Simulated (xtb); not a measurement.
xtb input (GFN-FF):

```bash
xtb mol.xyz --gfnff --opt tight --chrg 0 --uhf 0
```
mol.xyz:
```
2

K     -0.00000000    -0.00000000    -2.27610594
I      0.00000000     0.00000000     0.81596251
```

Output:

```
-----------------------------------------------------------
     |                   =====================                   |
     |                           x T B                           |
     |                   =====================                   |
     |                         S. Grimme                         |
     |          Mulliken Center for Theoretical Chemistry        |
     |                    University of Bonn                     |
      -----------------------------------------------------------

   xtb is free software: you can redistribute it and/or modify it under
   the terms of the GNU Lesser General Public License as published by
   the Free Software Foundation, either version 3 of the License, or
   (at your option) any later version.

   xtb is distributed in the hope that it will be useful,
   but WITHOUT ANY WARRANTY; without even the implied warranty of
   MERCHANTABILITY or FITNESS FOR A PARTICULAR PURPOSE.  See the
   GNU Lesser General Public License for more details.

   Cite this work as:
   * C. Bannwarth, E. Caldeweyher, S. Ehlert, A. Hansen, P. Pracht,
     J. Seibert, S. Spicher, S. Grimme, WIREs Comput. Mol. Sci., 2020, 11,
     e01493. DOI: 10.1002/wcms.1493

   for GFN2-xTB:
   * C. Bannwarth, S. Ehlert and S. Grimme., J. Chem. Theory Comput., 2019,
     15, 1652-1671. DOI: 10.1021/acs.jctc.8b01176
   for GFN1-xTB:
   * S. Grimme, C. Bannwarth, P. Shushkov, J. Chem. Theory Comput., 2017,
     13, 1989-2009. DOI: 10.1021/acs.jctc.7b00118
   for GFN0-xTB:
   * P. Pracht, E. Caldeweyher, S. Ehlert, S. Grimme, ChemRxiv, 2019, preprint.
     DOI: 10.26434/chemrxiv.8326202.v1
   for GFN-FF:
   * S. Spicher and S. Grimme, Angew. Chem. Int. Ed., 2020, 59, 15665-15673.
     DOI: 10.1002/anie.202004239

   for ALPB and GBSA implicit solvation:
   * S. Ehlert, M. Stahn, S. Spicher, S. Grimme, J. Chem. Theory Comput.,
     2021, 17, 4250-4261. DOI: 10.1021/acs.jctc.1c00471

   for ddCOSMO and CPCM-X implicit solvation:
   * M. Stahn, S. Ehlert, S. Grimme, J. Phys. Chem. A,
     2023, XX, XXXX-XXXX. DOI: 10.1021/acs.jpca.3c04382

   for DFT-D4:
   * E. Caldeweyher, C. Bannwarth and S. Grimme, J. Chem. Phys., 2017,
     147, 034112. DOI: 10.1063/1.4993215
   * E. Caldeweyher, S. Ehlert, A. Hansen, H. Neugebauer, S. Spicher,
     C. Bannwarth and S. Grimme, J. Chem. Phys., 2019, 150, 154122.
     DOI: 10.1063/1.5090222
   * E. Caldeweyher, J.-M. Mewes, S. Ehlert and S. Grimme, Phys. Chem. Chem. Phys.
     2020, 22, 8499-8512. DOI: 10.1039/D0CP00502A

   for sTDA-xTB:
   * S. Grimme and C. Bannwarth, J. Chem. Phys., 2016, 145, 054103.
     DOI: 10.1063/1.4959605

   in the mass-spec context:
   * V. Asgeirsson, C. Bauer and S. Grimme, Chem. Sci., 2017, 8, 4879.
[...]

........................................................................
.............................. CYCLE    4 ..............................
........................................................................
     iter. time                 ...        0 min,  0.000 sec
 * total energy  :    -0.1174097 Eh     change       -0.7934395E-06 Eh
   gradient norm :     0.0001988 Eh/α   predicted    -0.9362135E-06 (  17.99%)
   displ. norm   :     0.0018546 α      lambda       -0.2422940E-06
   maximum displ.:     0.0018546 α      in ANC's #1, #1, #1, ...

   *** GEOMETRY OPTIMIZATION CONVERGED AFTER 4 ITERATIONS ***

------------------------------------------------------------------------
 total energy gain   :        -0.0000191 Eh       -0.0120 kcal/mol
 total RMSD          :         0.0121343 a0        0.0064 Å
 total power (kW/mol):        -0.0125231 (step)  -80.6043 (real)
------------------------------------------------------------------------

 ANCopt (total)                0 d,  0 h,  0 min,  0.001 sec
 optimizer setup                ...        0 min,  0.000 sec ( 12.111%)
 model hessian                  ...        0 min,  0.000 sec (  2.701%)
 ANC generation                 ...        0 min,  0.000 sec ( 11.538%)
 coordinate transformation      ...        0 min,  0.000 sec (  3.304%)
 single point calculation       ...        0 min,  0.000 sec ( 16.422%)
 optimization log               ...        0 min,  0.000 sec ( 13.976%)
 hessian update                 ...        0 min,  0.000 sec (  2.661%)
 rational function              ...        0 min,  0.000 sec ( 13.785%)

================
 final structure:
================
2
 xtb: 6.7.1 (edcfbbe)
K            0.00000000000000       -0.00000000000000       -2.26968473245327
I            0.00000000000000        0.00000000000000        0.80954130245327
Note: The following floating-point exceptions are signalling: IEEE_UNDERFLOW_FLAG IEEE_DENORMAL
normal termination of xtb

 Bond Distances (Angstroems)
 ---------------------------
K1-I2=3.0792         I2-K1=3.0792
 I  K  Rav=3.0792 sigma=0.0000  Rmin=3.0792  Rmax=3.0792     1

 selected bond angles (degree)
 --------------------

 selected dihedral angles (degree)
 ---------------------------------

           -------------------------------------------------
          |                Final Singlepoint                |
           -------------------------------------------------
         :::::::::::::::::::::::::::::::::::::::::::::::::::::
         ::                     SUMMARY                     ::
         :::::::::::::::::::::::::::::::::::::::::::::::::::::
         :: total energy              -0.117409719717 Eh    ::
         :: gradient norm              0.000198780159 Eh/a0 ::
         ::.................................................::
         :: bond energy               -0.038622762754 Eh    ::
         :: angle energy               0.000000000000 Eh    ::
         :: torsion energy             0.000000000000 Eh    ::
         :: repulsion energy           0.003366205819 Eh    ::
         :: electrostat energy        -0.081696822125 Eh    ::
         :: dispersion energy         -0.000456340656 Eh    ::
         :: HB energy                  0.000000000000 Eh    ::
         :: XB energy                  0.000000000000 Eh    ::
         :: bonded atm energy          0.000000000000 Eh    ::
         :: external energy            0.000000000000 Eh    ::
         :: add. restraining           0.000000000000 Eh    ::
         :: total charge              -0.000000000000 e     ::
         :::::::::::::::::::::::::::::::::::::::::::::::::::::

           -------------------------------------------------
          |                Property Printout                |
           -------------------------------------------------

molecular dipole:
                 x           y           z       tot (Debye)
 q only:        0.000      -0.000      -1.953       4.964
           -------------------------------------------------
          |                Geometry Summary                 |
           -------------------------------------------------

      molecular mass/u    :      166.0027728
   center of mass at/Å    :        0.0000000       0.0000000       0.0842974
  moments of inertia/u·Å² :       -0.6727023E-50   0.2834019E+03   0.2834019E+03
rotational constants/cm⁻¹ :       -0.2505957E+52   0.5948314E-01   0.5948314E-01

 * 1 selected distances

     #   Z          #   Z                                           value/Å
     0   0          0   0                                         0.0000000 (max)

 * 0 distinct bonds (by element types)

   Z      Z             #   av. dist./Å        max./Å        min./Å

optimized geometry written to: xtbopt.xyz

           -------------------------------------------------
          | TOTAL ENERGY               -0.117409719717 Eh   |
          | GRADIENT NORM               0.000198780159 Eh/α |
           -------------------------------------------------
########################################################################
[WARNING] Runtime exception occurred
-1- gfnff_setup: Could not read topology file.
########################################################################

------------------------------------------------------------------------
------------------------------------------------------------------------
 total:
 SCF:
 ANC optimizer:
```
